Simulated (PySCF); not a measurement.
1-fluorobuta-1,2-diene (C₄H₅F), SMILES CC=C=CF. Atoms are numbered in the order given.

```xyz
10

C     -2.1883    -0.8056    -0.2345
C     -1.2732     0.3442     0.0523
C      0.0197     0.2595     0.2531
C      1.3017     0.1648     0.4977
F      2.2413     0.2390    -0.4521
H     -1.6462    -1.7603    -0.2534
H     -2.6882    -0.6658    -1.2068
H     -2.9835    -0.8655     0.5265
H     -1.7349     1.3420     0.0920
H      1.7220     0.0207     1.4986
```

Geometry optimised at PBE0-D3(BJ)/def2-SVP.

Computed with PBE/def2-TZVP run with PySCF.

ESP charges are fitted to the potential on shells at 1.4 to 2.0 van der Waals radii. Atomic charges (e):

```
atom    IAO     ESP fit  Mulliken  Löwdin  meta-Löwdin
----  -----  ----------  --------  ------  -----------
C1    -0.43       -0.36     -0.30   -0.29        -0.34
C2    -0.13        0.10     -0.12   -0.18        -0.10
C3    -0.07  (withheld)     -0.03   -0.10        -0.07
C4     0.08        0.02     -0.01   -0.32         0.10
F5    -0.25  (withheld)     -0.15    0.19        -0.24
H6     0.16  (withheld)      0.13    0.13         0.13
H7     0.16  (withheld)      0.13    0.13         0.13
H8     0.16  (withheld)      0.13    0.13         0.13
H9     0.16  (withheld)      0.12    0.16         0.13
H10    0.16        0.12      0.11    0.13         0.13
```

Question: Fill in the missing entries. (The exact figures need the calculation; the answer reports its results.)

Answer: 
- C3, ESP fit: -0.22
- F5, ESP fit: -0.12
- H6, ESP fit: 0.14
- H7, ESP fit: 0.12
- H8, ESP fit: 0.10
- H9, ESP fit: 0.08

Computed Mayer and Wiberg (Löwdin basis) orders of the bonds:
```
bond    Mayer  Wiberg
------  -----  ------
C1–C2    0.99    1.31
C2–C3    1.96    2.03
C3–C4    1.83    2.08
C4–F5    1.14    1.77
C1–H6    0.97    0.90
C1–H7    0.95    0.89
C1–H8    0.95    0.89
C2–H9    0.93    0.80
C4–H10   0.99    0.86
```
